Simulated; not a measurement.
Question: Neutral copernicium, configuration [Rn] 5f14 6d10 7s1.5 7p0.5 (fractional occupations, a model configuration). Calculated with a radial shooting solver on a logarithmic mesh with Libxc functionals: scalar-relativistic Kohn-Sham, PBE, spin-polarised, spherical densities, finite nucleus; open shells are filled with parallel spins first (spin-orbit coupling, left out, can overturn this in heavy ions); Fermi nuclear charge, rms radius 6.07 fm (estimated from 0.836 A^(1/3) + 0.57 fm). Some entries of the table are withheld. Estimate them.

orbital  occ.  eigenvalue (hartree)  <1/r> (bohr^-1)
1s up       1             -7061.318            187.1
1s down     1             -7061.318            187.1
2s up       1             -1437.287            44.17
2s down     1             -1437.286            44.17
2p up       3             -1080.029            31.38
2p down     3             -1080.028            31.38
3s up       1             -384.9782            15.73
3s down     1             -384.9780            15.73
3p up       3             -289.6702            12.28
3p down     3             -289.6701            12.28
3d up       5             -231.7391            11.04
3d down     5             -231.7390            11.04
4s up       1             -109.7444            6.875
4s down     1             -109.7442            6.875
4p up       3             -78.90853            5.581
4p down     3             -78.90826            5.581
4d up       5             -56.86887            4.990
4d down     5             -56.86859            4.990
4f up       7             -36.40592            4.629
4f down     7             -36.40566            4.629
5s up       1             -28.30671            3.255
5s down     1             -28.30639            3.255
5p up       3             -18.05632            2.658
5p down     3             -18.05593            2.658
5d up       5             -10.04300            2.269
5d down     5             -10.04243            2.269
6s up       1              -5.03593            1.477
6s down     1              -5.03527            1.477
5f up       7              -2.71847            1.829
5f down     7              -2.71778            1.829
6p up       3              -2.30017            1.128
6p down     3              -2.29875            1.129
7s up       1              -0.38932           0.5240
7s down   0.5              -0.37148           0.5264
6d up       5              -0.35033           0.7472
6d down     5              -0.34133           0.7524
7p up     0.5                   (1)              (2)

Answer: 
(1) 7p up eigenvalue (hartree): -0.06313
(2) 7p up <1/r> (bohr^-1): 0.2819

The calculation behind this took 0.55 s (wall time) on one thread (processor not recorded).
